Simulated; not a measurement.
Program: an electronic-structure code. Geometries: PBE0-D4/def2-TZVP. ΔE: electronic, gas phase. CCSD(T)/CBS is the MP2 limit (def2-TZVPP, def2-QZVPP) plus CCSD(T) − MP2 in def2-TZVPP, frozen cores. Functionals use def2-TZVPP. Each species was taken in one conformer, which may not be the lowest.

Reaction (formal exchange of groups at the Al–S bond): `[SiH3][O][Al]([SH])[Cl]` + `CC(O)S` → `[CH3][Al]([Cl])[O][SiH3]` + `OC(S)S`

```
                   species  LC-ωPBE energy (Eh)
 `[SiH3][O][Al]([SH])[Cl]`          -1467.78407
                  `CC(O)S`           -553.10532
`[CH3][Al]([Cl])[O][SiH3]`          -1108.95958
                  `OC(S)S`           -911.88566
```

Question: Work out ΔE.

Answer: ΔE = (-1108.95958) + (-911.88566) − (-1467.78407) − (-553.10532) = 0.04415 Eh = +115.9 kJ/mol. CCSD(T)/CBS gives +116.3 kJ/mol.

Largest T1 diagnostic among the species: 0.012.

From r2SCAN to r2SCAN0 (25 % exact exchange), in def2-TZVPP and without D4, ΔE moves by +5.5 kJ/mol. At CCSD(T), def2-SVP lies +11.5 kJ/mol from the extrapolated value and def2-TZVPP +1.8 kJ/mol. In def2-TZVPP, CCSD(T) changes the Hartree–Fock value by −14.1 kJ/mol (the triples alone add −3.3 kJ/mol) and MP2 changes it by −13.8 kJ/mol.

Wall-clock times of runs on species here (8 to 11 atoms): LC-wPBE/def2-TZVPP single point (2 runs), 2 to 2.5 s each on 2 threads; PBE0-D4/def2-TZVP vibrational analysis (4 runs), 50 s to 3.7 min each on 2 to 4 threads. They ran on various AMD EPYC, Arm Neoverse and Intel Xeon processors (where recorded). Some hosts were shared, and the program was a development build.
